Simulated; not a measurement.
Born–Oppenheimer molecular dynamics of C2H9BS (13 atoms, charge 0, multiplicity 1). It starts at the highest image of a converged band, a first-order saddle point between two minima.

Computed with an electronic-structure code, RKS B3LYP-D4/6-31G*.

| Property | Result |
| --- | --- |
| ensemble | NVE (velocity Verlet) |
| time step | 0.5 fs |
| steps asked | 107 |
| starting velocities drawn for | 100 K |
| seed | 11718 |

First frame:

```xyz
13
Properties=species:S:1:pos:R:3
B -0.033 0.269 0.058
H -0.101 -0.346 1.199
C 1.396 0.009 -0.581
H 1.479 -1.036 -0.909
H 1.544 0.639 -1.467
H 2.233 0.199 0.102
C -1.407 0.049 -0.710
H -1.515 -1.006 -0.995
H -2.295 0.318 -0.126
H -1.430 0.640 -1.633
S -0.129 2.243 0.864
H 1.185 2.377 1.149
H -0.135 0.711 1.409
```

Problem. What does the run give?

Solution. The run went to its last step.

```
steps done                                               : 107
time covered                                             : 53.5 fs
mean temperature over the second half                    : 878 K
spread of the potential energy over the second half      : 10.8 meV per atom
mean potential energy of the second half above the start : -85.1 meV per atom
```

The conserved energy stayed within 0.033 meV per atom of its start (net change 0.01 meV per atom), so the integration is sound. The kinetic energy rose, since the run started high on the potential surface and went downhill. It ends in pieces (C2H7BS + H2), so much of that is their flight and rotation, not heat. A run of 0.053 ps of so small a system gives no equilibrium averages. The orbitals stay closed-shell, which can raise the energy where a bond breaks towards radicals; this wasn't checked here.

Problem. What happens to the structure?

Solution. Between its relaxed ends the band would form B1–S11, H2–H13 and break B1–H2, S11–H13. These pairs go: B1–S11 2.13 → 1.75 Å, H2–H13 1.08 → 0.75 Å, B1–H2 1.30 → 4.39 Å, S11–H13 1.63 → 5.11 Å. In the last frame they stand as after the step (other bonds may differ from the relaxed reactants and products). Also parted: B1–H13 1.43 → 4.61 Å. It ends as C2H7BS + H2. Pairs count as bonded within 1.25 times the sum of covalent radii (0.12 Å more for H–H). Another seed would give other details.

Problem. How do temperature and energy run in time?

Solution. 
```json
{"time (fs)": "0", "T (K)": "100", "potential energy less start (eV)": "0.000", "conserved less start (meV/atom)": "0.00"}
{"time (fs)": "2.5", "T (K)": "76", "potential energy less start (eV)": "0.035", "conserved less start (meV/atom)": "0.02"}
{"time (fs)": "5", "T (K)": "48", "potential energy less start (eV)": "0.075", "conserved less start (meV/atom)": "0.02"}
{"time (fs)": "7.5", "T (K)": "41", "potential energy less start (eV)": "0.085", "conserved less start (meV/atom)": "0.03"}
{"time (fs)": "10", "T (K)": "74", "potential energy less start (eV)": "0.037", "conserved less start (meV/atom)": "0.02"}
{"time (fs)": "12.5", "T (K)": "108", "potential energy less start (eV)": "-0.012", "conserved less start (meV/atom)": "0.02"}
{"time (fs)": "15", "T (K)": "136", "potential energy less start (eV)": "-0.051", "conserved less start (meV/atom)": "0.02"}
{"time (fs)": "17.5", "T (K)": "181", "potential energy less start (eV)": "-0.115", "conserved less start (meV/atom)": "0.03"}
{"time (fs)": "20", "T (K)": "273", "potential energy less start (eV)": "-0.246", "conserved less start (meV/atom)": "0.02"}
{"time (fs)": "22.5", "T (K)": "390", "potential energy less start (eV)": "-0.413", "conserved less start (meV/atom)": "0.01"}
{"time (fs)": "25", "T (K)": "509", "potential energy less start (eV)": "-0.582", "conserved less start (meV/atom)": "0.02"}
{"time (fs)": "27.5", "T (K)": "645", "potential energy less start (eV)": "-0.775", "conserved less start (meV/atom)": "0.01"}
{"time (fs)": "30", "T (K)": "792", "potential energy less start (eV)": "-0.984", "conserved less start (meV/atom)": "0.01"}
{"time (fs)": "32.5", "T (K)": "935", "potential energy less start (eV)": "-1.187", "conserved less start (meV/atom)": "-0.01"}
{"time (fs)": "35", "T (K)": "1013", "potential energy less start (eV)": "-1.298", "conserved less start (meV/atom)": "-0.01"}
{"time (fs)": "37.5", "T (K)": "1016", "potential energy less start (eV)": "-1.302", "conserved less start (meV/atom)": "0.00"}
{"time (fs)": "40", "T (K)": "964", "potential energy less start (eV)": "-1.228", "conserved less start (meV/atom)": "0.01"}
{"time (fs)": "42.5", "T (K)": "905", "potential energy less start (eV)": "-1.144", "conserved less start (meV/atom)": "0.01"}
{"time (fs)": "45", "T (K)": "859", "potential energy less start (eV)": "-1.079", "conserved less start (meV/atom)": "0.02"}
{"time (fs)": "47.5", "T (K)": "840", "potential energy less start (eV)": "-1.052", "conserved less start (meV/atom)": "0.01"}
{"time (fs)": "50", "T (K)": "824", "potential energy less start (eV)": "-1.030", "conserved less start (meV/atom)": "0.01"}
{"time (fs)": "52.5", "T (K)": "817", "potential energy less start (eV)": "-1.019", "conserved less start (meV/atom)": "0.02"}
```

Time of the run: 11 min on 2 threads of AMD EPYC 7571, with other jobs on the host, peak memory 0.2 GiB.
